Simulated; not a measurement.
Ionisation ladder of xenon, from Xe I to Xe XXII. Each ion is in the ground configuration listed by NIST, and IE = E(next ion) - E(this ion). Method: Dirac Kohn-Sham, PBE, spin-unpolarised, spherical densities, finite nucleus; open shells fill j = l - 1/2 first; Fermi nuclear charge, rms radius 4.7859 fm; computed with a radial shooting solver on a logarithmic mesh with Libxc functionals.

| species | configuration | E (hartree) | IE, Delta-SCF (eV) | IE, NIST (eV) | kind | error (eV) |
|---|---|---|---|---|---|---|
| Xe I | [Xe] | -7450.00514 | 12.110 | 12.130 | exp. | -0.020 |
| Xe II | [Kr] 4d10 5s2 5p5 | -7449.56010 | 21.222 | 20.975 | semi-emp. | +0.247 |
| Xe III | [Kr] 4d10 5s2 5p4 | -7448.78021 | 31.087 | 31.05 | semi-emp. | +0.037 |
| Xe IV | [Kr] 4d10 5s2 5p3 | -7447.63777 | 41.567 | 42.2 | exp. | -0.633 |
| Xe V | [Kr] 4d10 5s2 5p2 | -7446.11022 | 54.607 | 54.1 | semi-emp. | +0.507 |
| Xe VI | [Kr] 4d10 5s2 5p1 | -7444.10345 | 66.414 | 66.70 | exp. | -0.289 |
| Xe VII | [Kr] 4d10 5s2 | -7441.66279 | 92.889 | 91.6 | semi-emp. | +1.289 |
| Xe VIII | [Kr] 4d10 5s1 | -7438.24919 | 106.66 | 105.98 | exp. | +0.7 |
| Xe IX | [Kr] 4d10 | -7434.32957 | 179.23 | 179.8 | exp. | -0.6 |
| Xe X | [Kr] 4d9 | -7427.74288 | 204.37 | 202 | theory | +2.4 |
| Xe XI | [Kr] 4d8 | -7420.23254 | 230.30 | 229.0 | semi-emp. | +1.3 |
| Xe XII | [Kr] 4d7 | -7411.76919 | 257.00 | 255 | theory | +2.0 |
| Xe XIII | [Kr] 4d6 | -7402.32472 | 284.43 | 281 | theory | +3.4 |
| Xe XIV | [Kr] 4d5 | -7391.87203 | 312.58 | 314 | theory | -1.4 |
| Xe XV | [Kr] 4d4 | -7380.38496 | 344.21 | 343 | theory | +1.2 |
| Xe XVI | [Kr] 4d3 | -7367.73556 | 373.93 | 374 | theory | -0.1 |
| Xe XVII | [Kr] 4d2 | -7353.99383 | 404.31 | 404 | theory | +0.3 |
| Xe XVIII | [Kr] 4d1 | -7339.13575 | 435.32 | 434 | theory | +1.3 |
| Xe XIX | [Kr] | -7323.13802 | 551.52 | 549 | theory | +2.5 |
| Xe XX | [Ar] 3d10 4s2 4p5 | -7302.86995 | 584.35 | 582 | theory | +2.4 |
| Xe XXI | [Ar] 3d10 4s2 4p4 | -7281.39535 | 617.55 | 616 | theory | +1.6 |
| Xe XXII | [Ar] 3d10 4s2 4p3 | -7258.70077 | 651.07 | 650 | theory | +1.1 |

Reference values: NIST Atomic Spectra Database (exp. = measured, semi-emp. = semi-empirical, theory = theoretical value adopted there). Errors are taken from the NIST values before rounding. The ionisation energy per charge of the ion left behind rises most, in proportion, at Xe IX ([Kr] 4d10), from 13.332 to 19.915 eV. Against the entries that are not theoretical the mean signed error is +0.2 % and the largest -1.5 %. Spin polarisation and multiplet splitting are left out, so open shells lie too high by an amount that depends on their filling.

Beside tabulated values, note that spin-unpolarised runs miss the spin-polarisation part of the exchange energy of open shells.

Cost: 23 timed runs behind this took 0.09 to 0.14 s of wall time each (median 0.11 s), on one thread (processor not recorded).
